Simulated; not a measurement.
Consider the cleavage of the Si–Si bond: `C[SiH2][SiH](F)F` + `[SH][GaH2]` → `C[SiH2][S][GaH2]` + `F[SiH2]F`.

Calculated with an electronic-structure code (gas phase, PBE0-D4/def2-TZVP geometries, no zero-point term in ΔE). CCSD(T)/CBS adds triple-zeta CCSD(T) − MP2 to the extrapolated MP2 energy (def2 sets, frozen cores). This one scheme is used for every species. DFT in def2-TZVPP. For Ga outer-core shells are correlated without core-valence functions, which leaves a few kJ/mol of doubt a bond. Scalar relativity is left out up to krypton. One conformer a species, not always the lowest.

`C[SiH2][SiH](F)F`:

```xyz
11

C    -0.279    0.633    1.587
Si   -0.847    0.259   -0.158
Si    0.859   -0.778   -1.383
F     2.145    0.169   -1.408
F     1.303   -2.122   -0.643
H     0.587    1.298    1.575
H    -1.075    1.117    2.157
H     0.004   -0.286    2.105
H    -1.232    1.502   -0.882
H    -2.024   -0.655   -0.161
H     0.559   -1.138   -2.790
```

`[SH][GaH2]`:

Z-matrix (Å, degrees):
```
Ga
S 1 2.199
H 1 1.559 2 115.2
H 1 1.560 2 118.1 3 -180.0
H 2 1.343 1 95.0 3 180.0
```

`C[SiH2][S][GaH2]`:

Cartesian coordinates in Å:
```
C -0.396 1.148 1.149
Si -0.279 -0.698 0.912
S -1.002 -1.310 -1.012
Ga 0.633 -0.552 -2.272
H -1.421 1.491 0.997
H -0.084 1.422 2.161
H 0.251 1.671 0.441
H 1.128 -1.148 1.091
H -1.132 -1.405 1.902
H 0.485 -0.806 -3.803
H 1.819 0.185 -1.566
```

`F[SiH2]F`:

Z-matrix (Å, degrees):
```
Si
F 1 1.586
F 1 1.586 2 108.0
H 1 1.474 2 108.5 3 117.4
H 1 1.474 2 108.5 3 -117.4
```

| level | ΔE (kJ/mol) |
| --- | --- |
| r2SCAN-D4 | -71.9 |
| B97M-V | -70.4 |
| r2SCANh-D4 | -73.5 |
| ωB97X-V | -71.0 |
| r2SCAN0 | -74.8 |
| CCSD(T)/def2-SVP | -70.5 |
| HF/def2-QZVPP | -81.1 |
| MP2/CBS(def2) | -93.0 |

Q: What does CCSD(T)/CBS give? (Estimate.)

A: The calculation gave: -80.0 kJ/mol. The listed levels differ from it by 8.1, 9.6, 6.5, 9.0, 5.2, 9.5, -1.1, -13.0 kJ/mol.

Largest T1 diagnostic among the species: 0.013.

From r2SCAN to r2SCAN0 (25 % exact exchange), in def2-TZVPP and without D4, ΔE moves by −3.7 kJ/mol. At CCSD(T), def2-SVP lies +9.5 kJ/mol from the extrapolated value and def2-TZVPP +2.5 kJ/mol.

CCSD(T)/CBS has its own doubt, a few kJ/mol and more with outer-core shells, so smaller differences from it don't rank the levels.

Wall-clock times of runs on species here (5 to 11 atoms): PBE0-D4/def2-TZVPP single point (4 runs), 0.6 to 6.5 s each on 2 to 4 threads; r2SCANh-D4/def2-TZVPP single point (4 runs), 1.1 to 9.5 s each on 2 to 4 threads; MP2/def2-QZVPP single point (3 runs), 6.5 to 8.5 s each on 2 to 4 threads, plus one NVIDIA H100 GPU for one of the runs; PBE0-D4/def2-TZVP vibrational analysis (4 runs), 4.1 to 64 s each on 2 to 4 threads, plus one NVIDIA H100 GPU for one of the runs. They ran on various AMD EPYC and Arm Neoverse processors (where recorded). Some hosts and some GPUs were shared, so the times are rough. The program was a development build.
